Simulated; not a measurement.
The gradient vanishes at this geometry of TiCl(OH)3 (point group C3).

```xyz
8

Ti    -0.1270    -0.2827    -0.1334
O     -0.2119    -0.3799     1.6668
H     -0.7723     0.1158     2.2845
O      1.5928    -0.0982    -0.6489
H      2.4049    -0.1755    -0.1237
O     -1.0863     1.1338    -0.7086
H     -0.8311     1.8430    -1.3195
Cl    -0.9691    -2.1562    -1.0174
```
Charge 0, spin multiplicity 1.

Q: Minimum or saddle, according to PBE-D3(BJ)/def2-TZVP, restricted?

A: Minimum. Harmonic wavenumbers (cm⁻¹): 147, 147, 156, 184, 184, 252, 252, 280, 420, 445, 445, 465 (the lowest ones). The finite-difference Hessian keeps the D3 coordination weights fixed.
